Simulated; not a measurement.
Reactions of C3H5FOSi (`C#C[SiH](F)OC`).

Gas-phase electronic energies from the program, PBE0-D4/def2-TZVP geometries. CCSD(T)/CBS adds triple-zeta CCSD(T) − MP2 to the extrapolated MP2 energy (def2 sets, frozen cores). This one scheme is used for every species. Functionals use def2-TZVPP. B3LYP here is the variant with VWN-RPA as its local correlation; programs differ in this. Elements past krypton have def2 core potentials. For Cd, Se, Sn outer-core shells are correlated without core-valence functions, which leaves a few kJ/mol of doubt a bond. Scalar relativity is left out up to krypton. One conformer a species, not always the lowest.

| reaction | B3LYP-D4 (kJ/mol) | MP2/CBS(def2) (kJ/mol) | ωB97X-V (kJ/mol) | CCSD(T)/CBS(def2) (kJ/mol) |
| --- | --- | --- | --- | --- |
| `C#C[SiH](F)OC` + `CNBN` → `CN(C)BN` + `C#C[SiH](O)F` | -25 | -36 | -26 | -32 |
| `C#C[SiH](F)OC` + `[NH2][SnH2][OH]` → `C#C[O][SnH2][NH2]` + `CO[SiH2]F` | 87 | 109 | 88 | 106 |
| `C#C[SiH](F)OC` + H₂ → `CO[SiH2]F` + acetylene | 27 | 33 | 23 | 27 |
| `C#C[SiH](F)OC` + `OCF` → `C#COCF` + `CO[SiH2]F` | 145 | 164 | 144 | 159 |
| `C#C[SiH](F)OC` + silanol → `CO[SiH](F)O[SiH3]` + acetylene | -96 | -93 | -95 | -96 |
| `C#C[SiH](F)OC` + H₂Se → `CO[SiH](F)[SeH]` + acetylene | -16 | -23 | -18 | -20 |
| `C#C[SiH](F)OC` + `[OH][Cd][F]` → `C[O][Cd][F]` + `C#C[SiH](O)F` | 10 | 14 | 11 | 13 |

Largest T1 diagnostic: 0.018, for `C[O][Cd][F]`.

Wall times of runs on species here (2 to 14 atoms): PBE0-D4/def2-TZVPP single point (17 runs), 0.05 to 8 s each on 2 to 4 threads, plus one NVIDIA H100 GPU for one of the runs; PBE0-D4/def2-TZVP vibrational analysis (15 runs), 0.15 s to 3.2 min each on 2 to 4 threads. They ran on various AMD EPYC, Arm Neoverse and Intel Xeon processors (where recorded). Some hosts and some GPUs were shared, and the program was a development build.
